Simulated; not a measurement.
Results of a calculation; reference values are marked as such.
Species: the ytterbium ion Yb4+. Configuration: [Xe] 4f11 5f1 (not the ground configuration). Code: a radial shooting solver on a logarithmic mesh with Libxc functionals. Model: Dirac Kohn-Sham, B86b exchange with PBE correlation, spin-unpolarised, spherical densities, point nucleus; open shells are shared between the two j in proportion to 2j + 1.

Radial electron density D(r) = 4 pi r^2 rho(r):

r (bohr),D(r) (e/bohr)
0.002103,18.91
0.002849,28.71
0.003862,42.01
0.005234,58.47
0.007093,76.16
0.009613,90.99
0.01313,97.78
0.0178,94.05
0.02412,86.99
0.03269,91.21
0.04431,111.7
0.06005,126.4
0.08138,112.1
0.1112,96.79
0.1507,111.3
0.2042,102.5
0.2768,61.16
0.3751,58.77
0.5083,61.60
0.6945,34.83
0.9412,17.94
1.276,10.59
1.729,3.869
2.343,0.8566
3.175,0.3743
4.338,0.1907
5.879,0.03872
7.968,0.002059

D(r) has 4 maxima, at r = 0.0136, 0.0605, 0.169, 0.451 bohr, and minima at 0.0263, 0.109, 0.322 bohr, inside which lie 2.03, 11.11, 29.68 electrons.

Timing: the run behind this took 0.24 s of wall time on one thread (processor not recorded).
